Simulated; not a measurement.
Reaction (redistribution): `Cl[SiH](Cl)[O][GeH3]` + `C[SiH](C)C#N` → `C[SiH]([GeH3])C#N` + `CO[SiH](Cl)Cl`

Calculated with an electronic-structure code (gas phase, PBE0-D4/def2-TZVP geometries, no zero-point term in ΔE). CBS: MP2 limit from def2 TZ/QZ plus the TZ coupled-cluster correction, frozen cores. Functionals use def2-TZVPP. For Ge outer-core shells are correlated without core-valence functions, which leaves a few kJ/mol of doubt a bond. Scalar relativity is left out up to krypton. One conformer a species, not always the lowest.

| level | ΔE (kJ/mol) |
| --- | --- |
| PBE-D4 | 105.8 |
| BHLYP | 128.0 |
| LC-ωPBE | 122.4 |
| RPA@PBE/def2-TZVPP | 122.5 |

Task: What does CCSD(T)/CBS give? (An estimate is asked.)

Result: the program gave: +126.6 kJ/mol. The listed levels differ from it by -20.8, 1.4, -4.2, -4.1 kJ/mol.

Largest T1 diagnostic among the species: 0.012.

From PBE to PBE0 (25 % exact exchange), in def2-TZVPP and without D4, ΔE moves by +7.3 kJ/mol. At CCSD(T), def2-SVP lies −10.0 kJ/mol from the extrapolated value and def2-TZVPP +0.6 kJ/mol. Leaving LDA and LC-ωPBE aside and taking each functional with its dispersion term where it has one, the values, not all of them listed here, spread over 22.9 kJ/mol, from PBE-D4 to BHLYP-D4.

CCSD(T)/CBS has its own doubt, a few kJ/mol and more with outer-core shells, so smaller differences from it don't rank the levels.

Wall-clock times of runs on species here (9 to 12 atoms): PBE-D4/def2-TZVPP single point (4 runs), 2.3 to 3.3 s each; PBE0-D4/def2-TZVPP single point (4 runs), 2.5 to 4.3 s each; PBE0-D4/def2-TZVP relaxation (4 runs), 15 to 35 s each; CCSD(T)/def2-TZVPP single point (4 runs), 1.8 to 5.4 min each. They ran on 4 threads of AMD EPYC 7B13 or Arm Neoverse V1 (where recorded). Some hosts were shared with other jobs. The program was a development build.
